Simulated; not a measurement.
Neutral uranium, configuration [Rn] 5f2 6d2 7s2 (not the ground configuration).

Calculated with a radial shooting solver on a logarithmic mesh with Libxc functionals: scalar-relativistic Kohn-Sham, SCAN, spin-unpolarised, spherical densities, finite nucleus; meta-GGA in the generalised Kohn-Sham scheme; Fermi nuclear charge, rms radius 5.8571 fm.

Energy parts (hartree):
part                       energy
total                 -27965.5273
kinetic                32845.0896
electron-nucleus      -70734.0498
Hartree                10396.4203
exchange-correlation    -472.9874

Orbitals (lengths in bohr, moments of r in powers of bohr; r(max) is where P^2 peaks; r(90%) holds 90 % of the orbital's charge):
| orbital | occ. | eigenvalue (hartree) | r(max) | <r> | r(90%) |
|---|---|---|---|---|---|
| 1s | 2 | -4264.757 | 0.008129 | 0.01366 | 0.0253 |
| 2s | 2 | -798.9263 | 0.04828 | 0.05730 | 0.0895 |
| 2p | 6 | -664.0582 | 0.04126 | 0.05339 | 0.0874 |
| 3s | 2 | -202.4517 | 0.1366 | 0.1478 | 0.217 |
| 3p | 6 | -164.8460 | 0.1393 | 0.1520 | 0.227 |
| 3d | 10 | -132.0268 | 0.1141 | 0.1384 | 0.214 |
| 4s | 2 | -52.02631 | 0.3044 | 0.3201 | 0.457 |
| 4p | 6 | -39.69244 | 0.3250 | 0.3445 | 0.497 |
| 4d | 10 | -27.19053 | 0.3283 | 0.3579 | 0.529 |
| 4f | 14 | -13.98872 | 0.2859 | 0.3547 | 0.550 |
| 5s | 2 | -11.70566 | 0.6337 | 0.6680 | 0.941 |
| 5p | 6 | -7.90173 | 0.7035 | 0.7504 | 1.07 |
| 5d | 10 | -3.84435 | 0.7934 | 0.8801 | 1.28 |
| 6s | 2 | -1.86959 | 1.338 | 1.458 | 2.07 |
| 6p | 6 | -0.93454 | 1.598 | 1.800 | 2.60 |
| 5f | 2 | -0.22359 | 1.049 | 1.404 | 2.26 |
| 7s | 2 | -0.17956 | 3.303 | 3.825 | 5.60 |
| 6d | 2 | -0.11307 | 2.289 | 2.998 | 4.68 |

The highest occupied level is 6d at -3.077 eV. The electron density at the nucleus is 6.763e+06 e/bohr^3 (large components only). The density falls to 0.001 e/bohr^3 at r = 5.32 bohr. Summed over all electrons, <r^2> = 104.5 bohr^2, which gives a Langevin (diamagnetic) susceptibility term of -82.8 x 10^-6 cm^3/mol.

The calculation behind this took 0.16 s of wall time on one thread (processor not recorded).
